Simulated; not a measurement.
Harmonic frequencies (cm⁻¹) at PBE0-D4/def2-TZVP from the program: 30, 81, 93, 162, 166, 189, 193, 235, 264, 267, 307, 547, 641, 651, 661, 984, 1087, 1119, 1156, 1225, 1282, 1445, 1468, 1471, 1481, 1498, 1515, 2998, 2999, 3057, 3064, 3121, 3122.

Each molecule was computed in one conformer, which needn't be the lowest.

(1) Which molecule is it?
A. `O=C=[N][Sn]([N]=C=O)([N]=C=O)[N]=C=O`
B. `[F][SnH]([F])[SiH3]`
C. `[NH2][Sn]([NH2])([NH2])[F]`
D. `C[N](C)[Sn]([F])([F])[F]`

Results:

(1) D.

Wall-clock times of runs on species here: PBE0-D4/def2-TZVP vibrational analysis (4 runs), 83 s to 2.3 min each. They ran on 2 to 4 threads of various AMD EPYC, Arm Neoverse and Intel Xeon processors, plus one NVIDIA H100 GPU for 2 of the runs. Shared hosts and GPUs; development build.
